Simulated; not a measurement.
Values are calculated unless marked as measured or tabulated.
Question: Species: Sg2+. Configuration: [Rn] 5f14 6d3 7s1. Level of theory: non-relativistic Kohn-Sham, LDA (Slater exchange, Perdew-Wang correlation), spin-unpolarised, spherical densities, point nucleus; relativity is left out, which matters for an element this heavy (a radial shooting solver on a logarithmic mesh with Libxc functionals). Some entries of the table are withheld. Estimate them.

orbital,occ.,eigenvalue (hartree),<1/r> (bohr^-1)
1s,2,-4952.479,105.4
2s,2,-884.6305,25.15
2p,6,-860.1589,25.21
3s,2,-234.0376,(1)
3p,6,-221.6378,10.00
3d,10,-198.3854,9.974
4s,2,(2),4.669
4p,6,-58.03204,4.604
4d,10,-46.71130,4.475
4f,14,-30.78953,4.287
5s,2,-15.10098,2.268
5p,6,-12.55301,2.183
5d,10,-7.96348,1.995
6s,2,(3),0.9768
5f,14,-2.29160,1.596
6p,6,-1.96088,0.8793
6d,3,-0.83620,0.6424
7s,1,(4),0.3901
7p,0,-0.47887,0.3344
6f,0,-0.19233,(5)

Answer: 
(1) 3s <1/r> (bohr^-1): 10.03
(2) 4s eigenvalue (hartree): -64.05006
(3) 6s eigenvalue (hartree): -2.72386
(4) 7s eigenvalue (hartree): -0.64368
(5) 6f <1/r> (bohr^-1): 0.2294

Run time: the run behind this needed 0.15 s of wall time on one thread (processor not recorded).
